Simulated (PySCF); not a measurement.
Several molecules and their computed UV-vis stick spectra, shuffled. Method used: TDDFT wB97X-D/def2-SVPD, vertical, gas phase, core orbitals frozen in the response in PySCF. Geometries: GFN2-xTB; one conformer of each isolated species. Triplets are in the Tamm–Dancoff approximation.

A. `N#CC1CCCC1`
B. `Cc1nnc(C=O)o1`
C. `C=CC(=C)/C=N\C`
D. `[H]/N=C\[C@@]1([SiH2]OC=C1)[SiH3]`

Lowest singlet levels (six at most, fewer where fewer were computed) with oscillator strengths:

1. 265 nm (f 0.003); 221 nm (f 0.015); 216 nm (f 0.364); 198 nm (f 0.175); 186 nm (f 0.100); 173 nm (f 0.004); T1 3.33 eV
2. 158 nm (f 0.001); 151 nm (f 0.005); 151 nm (f 0.005); 138 nm (f 0.018); 137 nm (f 0.018); 134 nm (f 0.001); T1 6.62 eV
3. 241 nm (f 0.002); 220 nm (f 0.001); 204 nm (f 0.023); 199 nm (f 0.188); 193 nm (f 0.013); 182 nm (f 0.024); T1 4.20 eV
4. 326 nm (f 0.000); 264 nm (f 0.001); 225 nm (f 0.395); 196 nm (f 0.003); 183 nm (f 0.005); 168 nm (f 0.009); T1 3.29 eV

Problem. Match each spectrum to its molecule.

Solution. 1 = C, 2 = A, 3 = D, 4 = B.
- A: S1 at 7.84 eV, HOMO→LUMO (23%), HOMO→LUMO+4 (15%), HOMO→LUMO+1 (13%); Löwdin shares by element: HOMO carbon 41% or more, nitrogen 37% (atoms not listed hold the other 22%); LUMO carbon 28% or more, hydrogen 11% or more (atoms not listed hold the other 61%); HOMO -10.95 and LUMO 1.97 eV.
- B: S1 at 3.81 eV, HOMO→LUMO (70%), HOMO-2→LUMO (24%); Löwdin shares by element: HOMO nitrogen 37%, oxygen 37% or more, carbon 8% or more (atoms not listed hold the other 17%); LUMO carbon 36% or more, oxygen 23% or more, nitrogen 16% or more (atoms not listed hold the other 24%); HOMO -10.19 and LUMO -0.85 eV; point group Cs, 1 of its 6 listed states under f = 0.0005.
- C: S1 at 4.68 eV, HOMO-1→LUMO (30%), HOMO-1→LUMO+1 (28%), HOMO→LUMO (21%); Löwdin shares by element: HOMO carbon 45% or more, nitrogen 18% (atoms not listed hold the other 36%); LUMO carbon 74% or more (atoms not listed hold the other 26%); HOMO -8.82 and LUMO 0.53 eV.
- D: S1 at 5.15 eV, HOMO→LUMO (42%), HOMO-1→LUMO (32%), HOMO-1→LUMO+1 (11%); Löwdin shares by element: HOMO carbon 55% or more, oxygen 17% (atoms not listed hold the other 28%); LUMO silicon 25%, carbon 19% or more, nitrogen 17% (atoms not listed hold the other 39%); HOMO -8.52 and LUMO 1.18 eV.

Cost: 4 timed runs behind this (TDDFT wB97X-D/def2-SVPD; inputs of 12 to 17 atoms) needed 36 to 93 s of wall time each, on one thread of Arm Neoverse V1 (where recorded). Some hosts were shared, so the times are rough.
